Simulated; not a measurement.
`OB(O)c1ccsc1` + H₂O → `OB(O)O` + `c1ccsc1`  (formal hydrolysis of a B–C bond)

Isolated molecules relaxed with PBE0-D4/def2-TZVP; ΔE leaves out vibrations. CCSD(T)/CBS is the MP2 limit (def2-TZVPP, def2-QZVPP) plus CCSD(T) − MP2 in def2-TZVPP, frozen cores. This one scheme is used for every species. DFT in def2-TZVPP. Each species was taken in one conformer, which may not be the lowest.

```csv
level,ΔE (eV)
r2SCAN-D4,-1.06
CCSD/def2-TZVPP,-1.07
```

Problem. What does CCSD(T)/CBS give? (An estimate is asked.)

Solution. The program gave: -1.00 eV. The listed levels differ from it by -0.06, -0.07 eV.

Largest T1 diagnostic among the species: 0.013.

From PBE to PBE0 (25 % exact exchange), in def2-TZVPP and without D4, ΔE moves by −0.04 eV. The D4 term adds +0.10 eV with B3LYP and +0.06 eV with PBE0; it sums over pairs of atoms, weighted by their polarisabilities, and B3LYP, whose exchange is more repulsive, gets the larger term. In def2-TZVPP, CCSD(T) changes the Hartree–Fock value by +0.26 eV (the triples alone add +0.05 eV) and MP2 changes it by +0.30 eV.

B3LYP here is the variant with VWN-RPA as its local correlation; programs differ in this.

CCSD(T)/CBS has its own doubt, a few kJ/mol and more with outer-core shells, so smaller differences from it don't rank the levels.

Wall-clock times of runs on species here (3 to 13 atoms): PBE0-D4/def2-TZVPP single point (4 runs), 0.2 to 3.7 s each on 2 to 4 threads, plus one NVIDIA H100 GPU for one of the runs; PBE0-D4/def2-TZVP vibrational analysis (2 runs), 0.8 s to 1.9 min each on 2 to 4 threads. They ran on AMD EPYC 7R13 or AMD EPYC 7R43 (where recorded). Some hosts and some GPUs were shared with other jobs. The program was a development build.
